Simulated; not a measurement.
Harmonic frequencies (cm⁻¹) at PBE0-D4/def2-TZVP from the program: 79, 118, 149, 197, 225, 262, 399, 428, 468, 614, 681, 692, 720, 723, 775, 868, 925, 934, 946, 1015, 1076, 1144, 1346, 1655, 1932, 1936, 1948, 2193, 2204, 2212, 3059, 3498, 3583.

Each molecule was computed in one conformer, which needn't be the lowest.

Problem. Which molecule is it?
A. `[CH3][SnH2][NH][SiH3]`
B. `O[SiH]1BNB1`
C. `N[CH]([SiH3])[SnH3]`
D. `F[SiH2]C1[SiH2][SiH2]1`

Solution. C.

Wall-clock times of runs on species here: PBE0-D4/def2-TZVP vibrational analysis (4 runs), 2.8 to 3.7 min each. They ran on 2 to 4 threads of various AMD EPYC and Arm Neoverse processors. Shared hosts; development build.
